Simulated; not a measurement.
Results at the PBE0-D4/def2-TZVP geometry: ideal-gas entropy at 298 K and 1 bar (rigid rotor, harmonic PBE0-D4/def2-TZVP) 315 J/(mol·K); LUMO energy (PBE/def2-TZVPP) -0.14 eV; HOMO–LUMO gap (PBE0/def2-TZVPP) 7.98 eV.

Each molecule was computed in one conformer, which needn't be the lowest.

Which molecule gave them?
A. `C=C=C(C)N`
B. `FC1(S)CCO1`
C. `C#CC(C)N`
D. `F[SiH]1CC[S][Zn]1`

C. The others give `F[SiH]1CC[S][Zn]1`: 373, -2.90, 4.35; `FC1(S)CCO1`: 331, -0.74, 7.55; `C=C=C(C)N`: 317, -0.61, 6.30.

Wall-clock times of runs on species here: PBE0-D4/def2-TZVP vibrational analysis (4 runs), 93 s to 4.1 min each. They ran on 2 to 4 threads of various AMD EPYC, Arm Neoverse and Intel Xeon processors, plus one NVIDIA H100 GPU for one of the runs. Shared hosts and GPUs; development build.
